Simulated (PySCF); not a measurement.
In(H)(OH)2(SH2) (H5InO2S), SMILES S.[OH][InH][OH] (of its parts, which are bonded in the computed structure), neutral, multiplicity 1. Atoms are numbered in the order given.

```xyz
9

In    -0.6423    -0.2628     0.0000
H     -1.4039    -1.8026     0.0000
O     -0.3262     0.9612     1.5915
H     -0.6852     0.6251     2.4235
O     -0.3262     0.9612    -1.5915
H     -0.6852     0.6251    -2.4235
S      2.2418    -0.2011     0.0000
H      1.7990     0.6345     0.9825
H      1.7990     0.6345    -0.9825
```
Charge 0, spin multiplicity 1.

The structure is a stationary point at B3LYP-D3(BJ)/def2-SVP. The structure was generated by enumeration; whether it is a known compound was not checked. The def2 effective core potentials stand for the cores of In; spin–orbit coupling is left out. Other conformers were not sampled.

Level of theory: r2SCAN/def2-TZVP in PySCF.

ESP charges are fitted to the potential on shells at 1.4 to 2.0 van der Waals radii. Atomic charges (e):

```
atom  Löwdin  Mulliken  ESP fit
----  ------  --------  -------
In1     0.15      0.74     0.76
H2     -0.08     -0.07    -0.19
O3     -0.36     -0.71    -0.70
H4      0.15      0.30     0.34
O5     -0.36     -0.71    -0.70
H6      0.15      0.30     0.34
S7      0.16     -0.33    -0.27
H8      0.09      0.24     0.21
H9      0.09      0.24     0.21
```
